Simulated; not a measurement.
Isolated molecules relaxed with PBE0-D4/def2-TZVP; ΔE leaves out vibrations. CCSD(T)/CBS is the MP2 limit (def2-TZVPP, def2-QZVPP) plus CCSD(T) − MP2 in def2-TZVPP, frozen cores. DFT in def2-TZVPP. B3LYP here is the variant with VWN-RPA as its local correlation; programs differ in this. One conformer a species, not always the lowest.

`F[SiH2]NC[SiH3]` + `CBN[SiH3]` → `CBN([SiH3])[SiH3]` + `CN[SiH2]F`  (ligand exchange at the Si–C bond)

(1) Is it downhill or uphill in electronic energy at CCSD(T)/CBS, and by how much? (An estimate is asked.)

(2) What do these levels give: B3LYP-D4, B3LYP, SCS-MP2/def2-TZVPP, CCSD(T)/def2-TZVPP, HF/def2-QZVPP, CCSD/CBS(def2)? (Estimate.)

Largest T1 diagnostic among the species: 0.012.

Results:

(1) Computed: Downhill: ΔE = -58.5 kJ/mol.

(2) The calculation gave: B3LYP-D4 -55.3, B3LYP -54.2, SCS-MP2/def2-TZVPP -63.0, CCSD(T)/def2-TZVPP -58.9, HF/def2-QZVPP -66.6, CCSD/CBS(def2) -59.0 kJ/mol.

From PBE to PBE0 (25 % exact exchange), in def2-TZVPP and without D4, ΔE moves by −3.9 kJ/mol. In def2-TZVPP, CCSD(T) changes the Hartree–Fock value by +6.6 kJ/mol (the triples alone add +0.4 kJ/mol) and MP2 changes it by +3.2 kJ/mol.

Wall-clock times of runs on species here: PBE0-D4/def2-TZVP vibrational analysis (3 runs), 2.7 to 3.5 min each. They ran on 2 threads of AMD EPYC 7R13 or Arm Neoverse V2, plus one NVIDIA H100 GPU for one of the runs. Shared hosts and GPUs; development build.
